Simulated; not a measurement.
C8H20NbO4⁺, that is Nb(OEt)4 with one electron fewer, relaxed as a singlet with RKS r2SCAN-D4/def2-SVP, starting from the r2SCAN-D4/def2-SVP geometry of the neutral doublet. Force threshold 0.03 eV/Å.

In the def2 sets Nb takes a core potential; there is no spin–orbit coupling. The relaxation made no stability test and no search for a lower SCF solution.

Start:

```xyz
33

Nb    0.465    0.245    0.071
O    -1.068    0.389    1.201
C    -2.465    0.493    1.193
C    -2.931    1.844    0.676
H    -2.898   -0.323    0.577
H    -2.827    0.339    2.228
H    -4.030    1.914    0.700
H    -2.516    2.657    1.292
H    -2.597    1.999   -0.363
O     1.150    0.907   -1.586
C     0.770    1.013   -2.930
C    -0.553    1.742   -3.103
H     1.570    1.549   -3.474
H     0.700   -0.003   -3.370
H    -0.809    1.840   -4.170
H    -1.369    1.191   -2.606
H    -0.500    2.751   -2.663
O    -0.031   -1.449   -0.653
C    -0.099   -2.831   -0.433
C    -1.262   -3.197    0.474
H    -0.205   -3.335   -1.413
H     0.855   -3.187    0.006
H    -1.299   -4.285    0.642
H    -1.165   -2.695    1.451
H    -2.217   -2.883    0.023
O     1.708    1.096    1.228
C     2.698    0.964    2.210
C     3.680   -0.150    1.890
H     3.232    1.929    2.288
H     2.219    0.782    3.193
H     4.459   -0.219    2.666
H     3.164   -1.123    1.836
H     4.169    0.033    0.920
```

| step | energy (eV) | largest force component (eV/Å) | SCF passes |
| --- | --- | --- | --- |
| 1 | -18338.8510 | 2.026 | 25 |
| 2 | -18339.6103 | 1.218 | 26 |
| 3 | -18340.0104 | 0.345 | 26 |
| 4 | -18340.1971 | 0.648 | 27 |
| 5 | -18340.2872 | 0.156 | 27 |
| 6 | -18340.3210 | 0.165 | 21 |
| 7 (rejected) | -18340.3160 | 0.413 | 28 |
| 8 | -18340.3359 | 0.039 | 20 |
| 9 | -18340.3450 | 0.089 | 21 |
| 10 | -18340.3457 | 0.252 | 21 |
| 11 | -18340.3555 | 0.104 | 22 |
| 12 | -18340.3608 | 0.011 | 21 |
| 13 | -18340.3641 | 0.042 | 21 |
| 14 | -18340.3652 | 0.076 | 21 |
| 15 | -18340.3661 | 0.044 | 23 |
| 16 | -18340.3668 | 0.004 | 22 |
| 17 | -18340.3673 | 0.048 | 21 |
| 18 | -18340.3674 | 0.046 | 21 |
| 19 | -18340.3679 | 0.034 | 23 |
| 20 | -18340.3681 | 0.014 | 23 |
| 21 | -18340.3684 | 0.017 | 22 |

Force components are those of the run's own axes.

End:

```xyz
33

Nb    0.271   -0.046    0.095
O    -1.349    0.457    0.787
C    -2.588    0.983    1.266
C    -3.031    2.161    0.429
H    -3.319    0.159    1.234
H    -2.433    1.264    2.321
H    -3.987    2.545    0.815
H    -2.294    2.977    0.473
H    -3.181    1.867   -0.620
O     0.497    0.724   -1.552
C     0.593    1.336   -2.841
C    -0.701    2.027   -3.203
H     1.438    2.043   -2.799
H     0.846    0.537   -3.557
H    -0.603    2.487   -4.198
H    -1.536    1.310   -3.241
H    -0.942    2.822   -2.482
O     0.324   -1.869   -0.075
C     0.228   -3.294   -0.136
C    -1.095   -3.770    0.416
H     0.360   -3.579   -1.192
H     1.080   -3.696    0.436
H    -1.141   -4.867    0.360
H    -1.214   -3.477    1.470
H    -1.937   -3.364   -0.166
O     1.610    0.511    1.217
C     2.734    0.838    2.038
C     3.767   -0.264    1.998
H     3.138    1.793    1.663
H     2.348    1.004    3.057
H     4.621    0.013    2.635
H     3.353   -1.211    2.377
H     4.143   -0.420    0.976
```

By distances, no bond broke or formed. The bond that changes most is Nb1–O10, from 1.91 to 1.83 Å (atoms count from 1).

The force fell under the threshold at step 12, but the optimiser went on and released 0.008 eV more. No frequencies were taken in this run, so the end may be a saddle point.

Hardware: 2 threads of AMD EPYC 7R13 on a shared host and a share (18 GiB) of an NVIDIA H100 80GB HBM3. Wall time 73 s, peak host memory 0.97 GiB.
